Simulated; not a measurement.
CH8AlNOSi, SMILES `[OH][AlH][CH2]N[SiH3]` from Hartree–Fock to CCSD(T)

Cartesian coordinates in Å:
```
O -0.141 2.652 0.087
Al -1.010 1.205 -0.147
C -0.196 -0.237 -1.258
N 0.827 -0.912 -0.451
Si 0.489 -1.133 1.201
H 0.780 2.745 -0.148
H -2.532 1.242 0.281
H 0.278 0.237 -2.127
H -0.948 -0.933 -1.655
H 1.433 -1.547 -0.950
H -0.229 0.157 1.555
H -0.468 -2.208 1.590
H 1.717 -1.268 2.024
```

Total charge 0; spin multiplicity 1. All single points use the PBE0-D4/def2-TZVP geometry. It is one conformer, not always the lowest. Frozen core, restricted reference, the Gaussian-basis code of the program. CBS rows extrapolate triple and quadruple zeta; past MP2 they add the triple-zeta difference.

```json
{"basis": "def2-TZVPP", "HF (Eh)": "-702.83921", "MP2 corr.": "-0.83957"}
{"basis": "def2-QZVPP", "HF (Eh)": "-702.86450", "MP2 corr.": "-0.90119"}
```

Q: Estimate the CCSD correlation energy and the (T) correction in each basis where they were run (hartree).

A: 
```json
{"basis": "def2-TZVPP", "CCSD corr.": "-0.88712", "(T)": "-0.03267"}
{"basis": "CBS(def2)", "CCSD corr.": "-0.99439", "(T)": "as TZ"}
```

Wall-clock times of runs on this molecule (13 atoms): PBE0-D4/def2-TZVPP single point, 4.6 s; MP2/def2-QZVPP single point, 38 s; PBE0-D4/def2-TZVP relaxation, 68 s; CCSD(T)/def2-TZVPP single point, 4.9 min. They ran on 4 threads of Arm Neoverse V1. The hosts were shared with other jobs. The program was a development build.
